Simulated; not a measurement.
C8H16 can be A, `C[C@@H]1CCC[C@@H](C)C1`, or B, `C=C(C)C(CC)CC`.

Program: an electronic-structure code. Geometries: PBE0-D4/def2-TZVP. ΔE: electronic, gas phase. CBS: MP2 limit from def2 TZ/QZ plus the TZ coupled-cluster correction, frozen cores. Functionals use def2-TZVPP. B3LYP here is the variant with VWN-RPA as its local correlation; programs differ in this. One conformer a species, not always the lowest.

(1) Which is lower in electronic energy at CCSD(T)/CBS, and by how much? (Best estimate.)

(2) Give E(B) − E(A) in kcal/mol with CCSD/def2-TZVPP, B2PLYP, CCSD(T)/def2-SVP, PBE0-D4, r2SCAN-D4, B3LYP-D4, PBE-D4. (Best estimate.)

Largest T1 diagnostic: 0.009.

Answers

(1) The calculation gave: A, by 18.8 kcal/mol.

(2) The calculation gave: CCSD/def2-TZVPP 19.4, B2PLYP 16.7, CCSD(T)/def2-SVP 20.5, PBE0-D4 21.4, r2SCAN-D4 18.9, B3LYP-D4 15.7, PBE-D4 18.4. None reverses the order clearly.

Leaving LDA and LC-ωPBE aside and taking each functional with its dispersion term where it has one, the values, not all of them listed here, spread over 10.3 kcal/mol, from BLYP-D4 to PBE-QIDH. LDA lies +7.0 kcal/mol from PBE without D4. In def2-TZVPP, CCSD(T) changes the Hartree–Fock value by +2.6 kcal/mol (the triples alone add −0.6 kcal/mol) and MP2 changes it by +4.1 kcal/mol.

Wall-clock times of runs on species here (24 atoms): LC-wPBE/def2-TZVPP single point (2 runs), 3.4 to 4.8 s each; CCSD(T)/def2-TZVPP single point (2 runs), 26 to 70 s each. They ran on one NVIDIA H100 GPU, with 4 threads of AMD EPYC 7R13. The hosts and some GPUs were shared, so the times are rough. The program was a development build.
